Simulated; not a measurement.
Fm, configuration [Rn] 5f11 7s1.5 7p1.5 (fractional occupations, a model configuration). All-electron calculation, scalar-relativistic Kohn-Sham, SCAN, spin-unpolarised, spherical densities, finite nucleus; meta-GGA in the generalised Kohn-Sham scheme; Fermi nuclear charge, rms radius 5.89 fm (estimated from 0.836 A^(1/3) + 0.57 fm). Program: a radial shooting solver on a logarithmic mesh with Libxc functionals.

X-ray form factor f0, the Fourier transform of the density (f0(0) = 100):

sin(theta)/lambda (1/angstrom),f0 (electrons)
0.05,98.139
0.1,94.210
0.15,89.835
0.2,85.246
0.25,80.533
0.3,75.889
0.4,67.429
0.5,60.411
0.6,54.657
0.8,45.760
1,39.166
1.25,32.901
1.5,27.882
2,20.253

Time and hardware: the calculation behind this needed 0.24 s of wall time on one thread (processor not recorded).
